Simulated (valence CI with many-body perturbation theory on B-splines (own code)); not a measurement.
Energy levels of Es⁶⁰⁺

Method: configuration interaction combined with many-body perturbation theory (CI+MBPT): three valence electrons over a frozen Dirac-Fock core [Kr], radial functions for each j: 9 s, 9 p, 10 d, 8 f, 5 g, 3 h, 1 i, with the one-electron correlation potential Σ1 (screened to all orders), the two-electron term Σ2, the three-electron term Σ3, Breit, model QED; selected single and double excitations, second order for the rest (own B-spline code, finite nucleus).

No measured spectrum was set against this ion. As an estimate, large intervals hold to a few tenths of a per cent, small ones and those within an open d or f shell to about a per cent. The list stops below the first excitations out of the core. Only levels of the ground parity were solved; by the run's estimate the other parity begins above the list, which can be wrong where configurations are misplaced.

Levels 1 to 16 of 16, with energies above the lowest level, (4d3/2^3) J=3/2. "Leading %" is the weight of the configuration and term that name the level; weights of strongly mixed levels are sums over their largest components and can fall short. In the jj column 3d3/2^4 stands for four electrons in 3d with j = 3/2. Lifetimes count E1, E2, E3, M1 and M2 decay at the calculated energies, and are blank where another channel may lead or the interval is too uncertain; long ones can be off by a factor of two.

```
No.  Configuration  Term     J  E (cm⁻¹)  Leading %      g  Lifetime             Leading jj
  1            4d3    2D   3/2         0         43  0.757                  4d3/2^3 (100 %)
  2            4d3    4F   5/2    651150         78  1.060    169 ns  4d3/2^2 4d5/2 (100 %)
  3            4d3    4P   3/2    676650         38  1.151    218 ns  4d3/2^2 4d5/2 (100 %)
  4            4d3    2H   9/2    700530         50  1.022            4d3/2^2 4d5/2 (100 %)
  5            4d3    2G   7/2    703060         51  1.029    122 μs   4d3/2^2 4d5/2 (99 %)
  6            4d3    4P   1/2    703670         56  1.771    587 ns  4d3/2^2 4d5/2 (100 %)
  7            4d3    2D   5/2    818580         52  1.199   2.60 μs   4d3/2^2 4d5/2 (99 %)
  8            4d3    4F   7/2   1343400         73  1.139    101 ns  4d3/2 4d5/2^2 (100 %)
  9            4d3    4F   9/2   1369600         47  1.128    170 ns  4d3/2 4d5/2^2 (100 %)
 10            4d3    4P   3/2   1389200         40  1.092   93.3 ns  4d3/2 4d5/2^2 (100 %)
 11            4d3    2P   1/2   1404100         56  1.548    137 ns  4d3/2 4d5/2^2 (100 %)
 12            4d3    4P   5/2   1404800         48  1.335    159 ns   4d3/2 4d5/2^2 (99 %)
 13            4d3    2H  11/2   1414100        100  1.082    452 ns  4d3/2 4d5/2^2 (100 %)
 14            4d3    2F   7/2   1453300         74  1.074    356 ns  4d3/2 4d5/2^2 (100 %)
 15            4d3    2F   5/2   1455500         45  1.069    274 ns   4d3/2 4d5/2^2 (99 %)
 16            4d3    2D   3/2   1552000         85  0.847    215 ns   4d3/2 4d5/2^2 (99 %)
```

The ionisation energy to 4d2 3F_2 of the next ion comes out as 3949.8 eV (NIST: 3947 ± 10 eV (theoretical)). All 16 levels together are meant to be complete up to 1659700 cm⁻¹.

The calculation behind this took 59 s on one thread of Arm Neoverse V1. The host was shared with other jobs.
